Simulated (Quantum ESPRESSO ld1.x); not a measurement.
Md II, configuration [Rn] 5f13 7s1 (the NIST ground configuration). All-electron calculation, Dirac Kohn-Sham, BP86, spin-unpolarised, spherical densities, point nucleus; open shells are shared between the two j in proportion to 2j + 1. Program: ld1.x of Quantum ESPRESSO 7.5.

Radial electron density D(r) = 4 pi r^2 rho(r):

```
   r/bohr * D(r) (the largest magnitude, 200, reaches the edge; | marks zero)
 0.002842 |                              *
 0.003914 |                                     *
  0.00539 |                                           *
 0.007423 |                                             *
  0.01014 |                                           *
  0.01397 |                                       *
  0.01923 |                                        *
  0.02628 |                                                *
  0.03618 |                                                      *
  0.04983 |                                                *
  0.06862 |                                            *
  0.09375 |                                                    *
   0.1291 |                                               *
   0.1778 |                                   *
   0.2429 |                                        *
   0.3345 |                             *
   0.4606 |              *
   0.6344 |             *
   0.8667 |         *
    1.193 |    *
    1.644 | *
    2.245 |*
    3.092 *
    4.258 *
    5.864 *
    8.012 *
```

D(r) has 4 maxima, at r = 0.00725, 0.0365, 0.103, 0.251 bohr, and minima at 0.0157, 0.0644, 0.181 bohr, inside which lie 2.13, 10.77, 30.28 electrons.

Time and hardware: the calculation behind this needed 1.1 s on one thread (processor not recorded).
